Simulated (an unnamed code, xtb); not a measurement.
One start relaxed at several levels (xtb for GFN2-xTB, else the unnamed code in def2-TZVP; the unnamed code runs restricted): Ge4, start arrangement: rhombus.

```xyz
4

Ge    -1.1703     0.2123     0.3228
Ge    -0.1132     1.5776    -1.4481
Ge     1.1703    -0.2123    -0.3228
Ge     0.1132    -1.5776     1.4481
```
Charge 0, spin multiplicity 1.

Bonds are judged by distance (1.2 times the sum of covalent radii, 1.32 for bridging hydrogen, 1.5 where pieces are held stiffly; atoms across a flat four-ring of two O, N, S or halogen bridges, and doubly bridged s-block atoms, are not joined).

```csv
level,first stationary point,lowering from it (kcal/mol),final structure,point group,Ge–Ge bonds (Å),lowest mode (cm⁻¹),"rough cost (core-s, shared machine)"
GFN2-xTB,minimum,0.0,"network as at the start; planar, 5 bonds (2 Ge with 2 neighbours, 2 Ge with 3 neighbours)",D2h,2.421 to 2.554,59,-
PBE-D3(BJ),minimum,0.0,"network as at the start; planar, 5 bonds (2 Ge with 2 neighbours, 2 Ge with 3 neighbours)",D2h,2.472 to 2.602,47,90
```

The multiplicity was held at 1; other spin states were not compared, and one may lie lower.
